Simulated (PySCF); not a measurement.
**Computed structure and properties of [Nd(CO)]3+**

System: [Nd(CO)]3+ (singlet in the valence; each metal's 4f electrons, 3 of them, lie in its core potential, out of spins and levels); start: template (C∞v). Method: PySCF 2.14.0, RKS PBE0, Nd lcecp-1-SVP with ECP49, C def2-SVP, O def2-SVP; non-relativistic Hamiltonian with scalar-relativistic core potentials where named; density fitting; no spin-orbit coupling.

Input of the relaxation:

```python
mol = gto.M(atom='''
Nd     0.00000     0.00000    -0.50884
C      0.00000     0.00000     1.92226
O      0.00000     0.00000     3.07226''',
    basis={'Nd': 'lcecp-1-SVP', 'C': 'def2-SVP', 'O': 'def2-SVP'},
    ecp={'Nd': 'lcecp-1-SVP'},
    charge=3, spin=0)
mf = dft.RKS(mol, xc='PBE0')
mf.grids.atom_grid = (50, 194)  # f atoms: unpruned, at least (60, 302)
mf = mf.density_fit()  # fitting sets: Nd AutoAux, C def2-universal-JKFIT, O def2-universal-JKFIT
mf.conv_tol = 1e-08; mf.max_cycle = 55
mf.kernel(dm0)  # dm0: converged density of the start geometry
# quasi-Newton relaxation in Cartesian coordinates to a largest gradient under 0.00045 Eh/bohr, steps kept in the point group
```

Run from Python with OMP_NUM_THREADS=2; the lines above give its settings. Where DIIS fails, smearing, a level shift and second-order steps follow.
It took 7.7 s on 2 threads of Arm Neoverse V1, with other jobs on the host, from the converged density of the start.

Course of the relaxation:

```csv
step,energy above end (eV),largest force component within the symmetry (eV/Å)
0,0.2693,6.652
1,0.2680,8.945
2,0.0350,1.030
3,0.0121,0.561
4,0.0003,0.061
5,0.0000,0.009
6,0.0000,0.001
```

Relaxed geometry (C∞v):

```xyz
3

Nd    0.0000    0.0000   -0.6402
C     0.0000    0.0000    2.0072
O     0.0000    0.0000    3.1186
```

```
    contact      Å
Nd1–C2 (CO)  2.647
```

On the finer grid (75, 302):

```yaml
HOMO: -28.40 eV
LUMO: -21.21 eV
Dipole_about_the_centre_of_mass: 2.74 D
Set_of_Mulliken_populations_of_Nd1_outside_the_core_potential: s 2.06, p 6.03, d 0.23, f 0.01
D3_BJ_dispersion_energy_not_in_the_energies: -0.070 eV
```

| atom | Mulliken (e) | Löwdin (e) | spin (e) |
| --- | --- | --- | --- |
| Nd1 | 2.67 | 2.49 | 0.00 |
| C2 | 0.04 | 0.14 | 0.00 |
| O3 | 0.29 | 0.38 | 0.00 |

The 4f levels lie in the core potential and are missing. Their spin isn't counted.

On the grid (50, 194), as all that follows. Harmonic modes: a minimum; lowest 254 cm⁻¹ (negative: unstable), highest 2410 cm⁻¹, zero-point energy 0.197 eV.

Taking off one CO (charge 0, singlet; the rest: singlet) in vacuum, both parts rigid, costs 2.67 eV; the small basis without counterpoise inflates it. Parting with an electron moved from the ligand to the metal can be far cheaper, even downhill.

Rigid scan of CO along the line from its metal:

```
distance to C2 (Å)  energy (eV)
              2.35        0.367
              2.45        0.143
              2.55        0.032
              2.65        0.000
              2.75        0.025
              2.85        0.089
              3.05        0.286
```

One start shape was tried, so this needn't be the lowest isomer.

An lcecp potential fixes the number of 4f electrons, so in runs with it no electron can move into or out of that shell.
